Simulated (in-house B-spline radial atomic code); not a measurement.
The numbers below are computed, except where a source is named.
# C6 from the polarisability at imaginary frequency: Lr IV (Lr3+)

RPBE linear response of the closed shell [Rn] 5f14, from a B-spline radial code for spherical atoms; scalar-relativistic (spin-free one-electron X2C), finite nucleus, no spin-orbit coupling; shells from n = 4 respond.

The dispersion coefficient of two like species is C6 = (3/π) ∫ α(iu)² du from 0 to ∞.

| u (hartree) | α(iu) (bohr³) |
| --- | --- |
| 0 | 5.951 |
| 0.24 | 5.677 |
| 0.56 | 4.894 |
| 0.96 | 3.939 |
| 1.6 | 2.802 |
| 2.4 | 1.932 |
| 3.6 | 1.229 |
| 5.6 | 0.6923 |
| 8 | 0.4121 |
| 12 | 0.2183 |
| 20 | 0.09494 |
| 40 | 0.03059 |

Problem. Fit one oscillator, α(iu) = α(0)/(1 + u²/ω²), through u = 2.4 and estimate C6.

Solution. From α(0)/α(iu) − 1 = 5.951/1.932 − 1 = 2.0802, ω = u/√2.0802 = 1.6640 hartree (45.3 eV). London's formula gives C6 = (3/4) α(0)² ω = 0.75 × 5.951² × 1.6640 = 44.2 hartree·bohr⁶, and the oscillator holds f = α(0) ω² = 16.48 electrons, of a sum of oscillator strengths of 81.2.

Problem. How does that compare with the full integral?

Solution. The program's quadrature over all excitations gives C6 = 40.61, so the single oscillator is off by +8.8 %. At the last point the fit gives α = 0.0103 against 0.0306: higher excitations, and deeper shells where there are any, keep the true curve higher at large u.

Cost: the calculation behind this took 4.3 s of wall time on one thread of Intel Xeon 6975P-C (Granite Rapids). The host was shared, so the time is rough.
